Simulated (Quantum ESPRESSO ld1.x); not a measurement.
Species: Pa3+. Configuration: [Rn] 5f2. All-electron calculation, scalar-relativistic Kohn-Sham, LDA (Slater exchange, VWN5 correlation), spin-polarised, spherical densities, point nucleus; open shells are filled with parallel spins first. Program: ld1.x of Quantum ESPRESSO 7.5.

Radial electron density D(r) = 4 pi r^2 rho(r):

```
   r/bohr * D(r) (the largest magnitude, 178, reaches the edge; | marks zero)
 0.001406 |         *
 0.001921 |             *
 0.002625 |                   *
 0.003585 |                          *
 0.004898 |                                 *
 0.006692 |                                      *
 0.009142 |                                       *
  0.01249 |                                     *
  0.01706 |                                   *
  0.02331 |                                      *
  0.03185 |                                                *
  0.04351 |                                                      *
  0.05944 |                                               *
   0.0812 |                                           *
   0.1109 |                                                   *
   0.1515 |                                             *
    0.207 |                               *
   0.2828 |                                    *
   0.3864 |                            *
   0.5279 |             *
   0.7212 |          *
   0.9853 |      *
    1.346 |   *
    1.839 | *
    2.512 |*
    3.432 *
    4.689 *
    6.405 *
```

D(r) has 4 maxima, at r = 0.00878, 0.0428, 0.120, 0.297 bohr, and minima at 0.0176, 0.0762, 0.212 bohr, inside which lie 1.85, 10.88, 30.07 electrons.

Cost: the calculation behind this took 1.1 s on one thread (processor not recorded).
